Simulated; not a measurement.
Rn IV, configuration [Hg] 6p2 7f1 (not the ground configuration).

All-electron calculation, Dirac Kohn-Sham, PBEsol, spin-unpolarised, spherical densities, finite nucleus; open shells fill j = l - 1/2 first; Fermi nuclear charge, rms radius 5.6915 fm. Program: a radial shooting solver on a logarithmic mesh with Libxc functionals.

Energy parts (Ry):
| part | energy |
|---|---|
| total | -47205.3429 |
| kinetic | 55914.0315 |
| electron-nucleus | -120035.4527 |
| Hartree | 17749.7622 |
| exchange-correlation | -833.6840 |

Orbitals (lengths in bohr, moments of r in powers of bohr; r(max) is where P^2 peaks):
orbital	occ.	eigenvalue (Ry)	<r^4>	<r>	<r^2>	r(max)
1s1/2	2	-7229.467	2.790e-07	0.01505	0.0003156	0.009130
2s1/2	2	-1317.673	0.00003912	0.06255	0.004700	0.05367
2p1/2	2	-1268.717	0.00002276	0.05103	0.003279	0.03890
2p3/2	4	-1066.668	0.00003893	0.06046	0.004453	0.04708
3s1/2	2	-325.2524	0.001402	0.1626	0.03041	0.1511
3p1/2	2	-302.8577	0.001202	0.1533	0.02748	0.1404
3p3/2	4	-257.1648	0.001781	0.1704	0.03372	0.1568
3d3/2	4	-220.4993	0.001150	0.1475	0.02554	0.1212
3d5/2	6	-210.9284	0.001291	0.1526	0.02722	0.1257
4s1/2	2	-79.66391	0.02972	0.3566	0.1437	0.3381
4p1/2	2	-69.76354	0.03084	0.3563	0.1446	0.3348
4p3/2	4	-58.27019	0.04458	0.3916	0.1743	0.3675
4d3/2	4	-42.17053	0.04930	0.3924	0.1777	0.3570
4d5/2	6	-40.02852	0.05483	0.4034	0.1876	0.3667
4f5/2	6	-19.00516	0.07004	0.4043	0.1936	0.3185
4f7/2	8	-18.48734	0.07398	0.4101	0.1991	0.3228
5s1/2	2	-17.57901	0.6225	0.7693	0.6623	0.7206
5p1/2	2	-13.98100	0.7924	0.8106	0.7391	0.7485
5p3/2	4	-11.56699	1.177	0.8944	0.8995	0.8224
5d3/2	4	-6.38805	2.469	1.050	1.258	0.9196
5d5/2	6	-6.05817	2.798	1.083	1.338	0.9464
6s1/2	2	-4.21514	16.57	1.752	3.418	1.608
6p1/2	2	-3.25659	26.64	1.963	4.301	1.780
6p3/2	0	-2.87242	38.55	2.157	5.189	1.964
7f5/2	1	-0.50287	12060	9.114	94.26	9.877
7f7/2	0	-0.50048	12220	9.137	94.83	9.928

The highest occupied level is 7f5/2 at -6.842 eV. The configuration is held as typed, so some empty levels lie below it. Summed over all electrons, <r^2> = 135.6 bohr^2, which gives a Langevin (diamagnetic) susceptibility term of -107 x 10^-6 cm^3/mol. The density falls to 0.001 e/bohr^3 at r = 3.62 bohr. The electron density at the nucleus is 3.755e+06 e/bohr^3.

The run behind this took 0.24 s of wall time on one thread (processor not recorded).
